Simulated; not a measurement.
Values are calculated unless marked as measured or tabulated.
Np0.25-, configuration [Rn] 5f4.75 6d1 7s1.5 (fractional occupations, a model configuration).

Level of theory: Dirac Kohn-Sham, LDA (Slater exchange, Perdew-Wang correlation), spin-unpolarised, spherical densities, finite nucleus; open shells are shared between the two j in proportion to 2j + 1; Fermi nuclear charge, rms radius 5.7436 fm (a radial shooting solver on a logarithmic mesh with Libxc functionals).

Energy parts (hartree):
part                       energy
total                 -28845.6450
kinetic                35466.8436
electron-nucleus      -74600.1723
Hartree                10761.4888
exchange-correlation    -473.8052

Orbitals (lengths in bohr, moments of r in powers of bohr; <r^-3> diverges for s and p1/2; r(max) is where P^2 peaks):
| orbital | occ. | eigenvalue (hartree) | <r> | r(max) | <r^-3> | <r^2> |
|---|---|---|---|---|---|---|
| 1s1/2 | 2 | -4360.087 | 0.01345 | 0.007979 | - | 0.0002545 |
| 2s1/2 | 2 | -817.6762 | 0.05565 | 0.04781 | - | 0.003741 |
| 2p1/2 | 2 | -789.8582 | 0.04496 | 0.03398 | - | 0.002567 |
| 2p3/2 | 4 | -641.5948 | 0.05532 | 0.04304 | 36730 | 0.003730 |
| 3s1/2 | 2 | -207.0335 | 0.1449 | 0.1350 | - | 0.02420 |
| 3p1/2 | 2 | -194.1408 | 0.1360 | 0.1248 | - | 0.02169 |
| 3p3/2 | 4 | -159.8892 | 0.1546 | 0.1428 | 9149 | 0.02780 |
| 3d3/2 | 4 | -139.1273 | 0.1332 | 0.1096 | 1631 | 0.02082 |
| 3d5/2 | 6 | -132.2110 | 0.1387 | 0.1144 | 1247 | 0.02244 |
| 4s1/2 | 2 | -52.95574 | 0.3148 | 0.3002 | - | 0.1120 |
| 4p1/2 | 2 | -47.08786 | 0.3127 | 0.2958 | - | 0.1114 |
| 4p3/2 | 4 | -38.09976 | 0.3496 | 0.3307 | 2427 | 0.1389 |
| 4d3/2 | 4 | -28.66182 | 0.3458 | 0.3182 | 407.1 | 0.1378 |
| 4d5/2 | 6 | -27.01310 | 0.3568 | 0.3282 | 302.7 | 0.1465 |
| 4f5/2 | 6 | -14.58996 | 0.3449 | 0.2781 | 75.22 | 0.1392 |
| 4f7/2 | 8 | -14.15618 | 0.3503 | 0.2824 | 70.30 | 0.1435 |
| 5s1/2 | 2 | -11.73019 | 0.6536 | 0.6216 | - | 0.4778 |
| 5p1/2 | 2 | -9.42066 | 0.6786 | 0.6384 | - | 0.5174 |
| 5p3/2 | 4 | -7.25191 | 0.7585 | 0.7110 | 583.0 | 0.6461 |
| 5d3/2 | 4 | -3.85205 | 0.8478 | 0.7667 | 80.95 | 0.8168 |
| 5d5/2 | 6 | -3.53028 | 0.8762 | 0.7906 | 59.25 | 0.8726 |
| 5f5/2 | 2.03571 | -0.03710 | 1.486 | 1.020 | 6.100 | 2.910 |
| 5f7/2 | 2.71429 | -0.00429 | 1.578 | 1.042 | 5.410 | 3.428 |
| 6s1/2 | 2 | -1.69198 | 1.449 | 1.323 | - | 2.349 |
| 6p1/2 | 2 | -1.02690 | 1.627 | 1.444 | - | 2.984 |
| 6p3/2 | 4 | -0.68422 | 1.888 | 1.649 | 86.88 | 4.032 |
| 6d3/2 | 0.4 | -0.02658 | 3.630 | 2.435 | 3.802 | 16.59 |
| 6d5/2 | 0.6 | -0.01276 | 4.069 | 2.616 | 2.354 | 21.24 |
| 7s1/2 | 1.5 | -0.10622 | 4.252 | 3.543 | - | 20.63 |

The highest occupied level is 5f7/2 at -0.117 eV. The electron density at the nucleus is 6.725e+06 e/bohr^3. The density falls to 0.001 e/bohr^3 at r = 5.35 bohr. Summed over all electrons, <r^2> = 110.3 bohr^2, which gives a Langevin (diamagnetic) susceptibility term of -87.3 x 10^-6 cm^3/mol.

Timing: the calculation behind this took 0.37 s of wall time on one thread (processor not recorded).
